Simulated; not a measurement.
Reactions of C2H6SeZn (`[CH3][Zn][Se]C`).

Program: an electronic-structure code. Geometries: PBE0-D4/def2-TZVP. ΔE: electronic, gas phase. CCSD(T)/CBS adds triple-zeta CCSD(T) − MP2 to the extrapolated MP2 energy (def2 sets, frozen cores). This one scheme is used for every species, atoms too. For atomizations the MP2-based limit and the directly extrapolated one differ by several kJ/mol either way, and by 10 to 25 for some Ge, Se and Sn compounds, so smaller differences from it don't rank the levels. Functionals use def2-TZVPP. Open shells (•) are unrestricted, without spin–orbit coupling. Spin–orbit coupling would lower the free atoms: a little for C; clearly for Se. def2 core potentials past Kr. For As, Se, Te outer-core shells are correlated without core-valence functions, so the limit isn't a true one: a few kJ/mol of doubt a bond, and 10 to 20 or more in all where bonds break to atoms. Scalar relativity is left out up to krypton. Each species was taken in one conformer, which may not be the lowest.

```json
{"reaction": "`[CH3][Zn][Se]C` + `C[Si](C)(C)O` → `[CH3][Zn][O][Si](C)(C)C` + `C[SeH]`", "ωB97M-V (kJ/mol)": "34", "r2SCAN-D4 (kJ/mol)": "33"}
{"reaction": "`[CH3][Zn][Se]C` + H₂Te → `[CH3][Zn][TeH]` + `C[SeH]`", "ωB97M-V (kJ/mol)": "-22", "r2SCAN-D4 (kJ/mol)": "-21"}
{"reaction": "`[CH3][Zn][Se]C` → 2 C• + 6 H• + Se• + Zn (atom)", "ωB97M-V (kJ/mol)": "3245", "r2SCAN-D4 (kJ/mol)": "3272"}
{"reaction": "`[CH3][Zn][Se]C` + `[AsH3]` → `C[Se][AsH2]` + `[CH3][ZnH]`", "ωB97M-V (kJ/mol)": "69", "r2SCAN-D4 (kJ/mol)": "70"}
{"reaction": "`[CH3][Zn][Se]C` + H₂ → `[CH3][ZnH]` + `C[SeH]`", "ωB97M-V (kJ/mol)": "81", "r2SCAN-D4 (kJ/mol)": "88"}
{"reaction": "`[CH3][Zn][Se]C` + `C=NC` → `C/N=C\\[Se]C` + `[CH3][ZnH]`", "ωB97M-V (kJ/mol)": "117", "r2SCAN-D4 (kJ/mol)": "106"}
{"reaction": "`[CH3][Zn][Se]C` + `[SiH3][SeH]` → `C[Se][Se][SiH3]` + `[CH3][ZnH]`", "ωB97M-V (kJ/mol)": "84", "r2SCAN-D4 (kJ/mol)": "85"}
{"reaction": "`[CH3][Zn][Se]C` + `BNC=C` → `C=C[NH][Zn][CH3]` + `B[Se]C`", "ωB97M-V (kJ/mol)": "130", "r2SCAN-D4 (kJ/mol)": "122"}
{"reaction": "`[CH3][Zn][Se]C` + `O[SiH2][SiH2]Cl` → `[CH3][Zn][SiH2]Cl` + `C[Se][SiH2]O`", "ωB97M-V (kJ/mol)": "7", "r2SCAN-D4 (kJ/mol)": "12"}
{"reaction": "`[CH3][Zn][Se]C` + CH₃SH → `C[S][Zn][CH3]` + `C[SeH]`", "ωB97M-V (kJ/mol)": "18", "r2SCAN-D4 (kJ/mol)": "16"}
```

**Question.** Give the CCSD(T)/CBS values in the same order. (Best estimate.)

**Answer.** The program gave: 32, -23, 3255, 78, 94, 124, 92, 126, 14, 20 kJ/mol.

Largest T1 diagnostic: 0.017, for Zn (atom).

Wall times of runs on species here (2 to 19 atoms): PBE0-D4/def2-TZVPP single point (22 runs), 0.05 to 9 s each on 2 to 4 threads, plus one NVIDIA H100 GPU for one of the runs; B97M-V/def2-TZVPP single point (20 runs), 0.15 to 19 s each on 2 to 4 threads, plus one NVIDIA H100 GPU for one of the runs; CCSD(T)/def2-TZVPP single point (15 runs), 0.1 s to 4.2 min each on 2 to 4 threads, plus one NVIDIA H100 GPU for 2 of the runs; PBE0-D4/def2-TZVP vibrational analysis (19 runs), 0.15 s to 3.3 min each on 2 to 4 threads, plus one NVIDIA H100 GPU for one of the runs. They ran on various AMD EPYC, Arm Neoverse and Intel Xeon processors (where recorded). Some hosts and some GPUs were shared with other jobs. The program was a development build.
